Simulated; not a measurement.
Geometry (Å), basis aug-cc-pV(D+d)Z:
```xyz
3

S      0.00304    -0.00614     0.36569
O      0.01672     1.24449    -0.34506
O     -0.02280    -1.23221    -0.38633
```

Output of a run of the program:

```
Functional definition: HF
integrals: 0.06 GiB planned
749 factors; integrals over basis functions are off by at most 4.4e-4 eV
mean field: 0.19 GiB planned
mean field evaluation 1: about -14887.2496 eV, gradient 4.5e1 eV
mean field evaluation 2: about -14887.2505 eV, gradient 4.5e1 eV
mean field evaluation 4: about -14891.0231 eV, gradient 2.8e0 eV
mean field evaluation 8: about -14891.0500 eV, gradient 2.9e-4 eV
mean field evaluation 16: about -14891.0482 eV, gradient 1.8e-1 eV
mean field -14891.05004188 eV, -547.2359955227 hartree, gradient 1.4e-6 eV, S^2 0.000000; 0 other end points of the search recorded, 0 dependent functions left out; unrestricted orbitals would lower it
7 core orbitals not correlated
reference -14891.05004188 eV, -547.2359955227 hartree; 9, 9 occupied and 62, 62 virtual orbitals, 749 factors
densities: 0.26 GiB planned
second order -15.12181299 eV of doubles, -0.00000000 eV of singles
coupled cluster: 0.20 GiB planned
cycle   1  -14.30675652 eV  change    8.2e-1 eV  update   1.4e-1
cycle   2  -14.88869980 eV  change   -5.8e-1 eV  update   5.4e-2
cycle   3  -15.03705151 eV  change   -1.5e-1 eV  update   2.2e-2
cycle   4  -15.01987736 eV  change    1.7e-2 eV  update   5.9e-3
cycle   5  -15.01897448 eV  change    9.0e-4 eV  update   2.5e-3
cycle   6  -15.01999418 eV  change   -1.0e-3 eV  update   7.0e-4
cycle   7  -15.01940435 eV  change    5.9e-4 eV  update   2.6e-4
cycle   8  -15.01927616 eV  change    1.3e-4 eV  update   7.5e-5
cycle   9  -15.01930885 eV  change   -3.3e-5 eV  update   2.9e-5
cycle  10  -15.01929502 eV  change    1.4e-5 eV  update   1.0e-5
cycle  11  -15.01929857 eV  change   -3.5e-6 eV  update   3.6e-6
coupled cluster: 0.20 GiB planned
perturbative correction -0.68707715 eV, -0.0252496194 hartree
the calculation of the forces begins
Total energy: -14906.75641759 eV, -547.8131941841 hartree
Atom 0 at     0.003038    -0.006142     0.365692 Å, force     0.014538    -0.029396     1.750145 eV/Å
Atom 1 at     0.016721     1.244493    -0.345056 Å, force     0.019054     1.664470    -0.847581 eV/Å
Atom 2 at    -0.022796    -1.232208    -0.386328 Å, force    -0.033592    -1.635073    -0.902565 eV/Å
Dipole moment:     0.002918    -0.005901     0.351335 e Å
```

**Question.** Write an input that produces this run.

**Answer.** This is not unique; one that fits is 
Input:
```yaml
crystal:
  periodic: [false, false, false]
  atoms:
    - {symbol: S, position_ang: [0.00303761, -0.00614235, 0.36569188]}
    - {symbol: O, position_ang: [0.01672100, 1.24449272, -0.34505602]}
    - {symbol: O, position_ang: [-0.02279623, -1.23220801, -0.38632774]}
basis:
  gaussian:
    orbitals: aug-cc-pV_D+d_Z.json
magnetization: {spin_polarized: false}
correlation: {method: ccsd_t, electrons: outside_noble_gas}
output: {forces: true}
```
A basis named .json is the Basis Set Exchange file of that set.
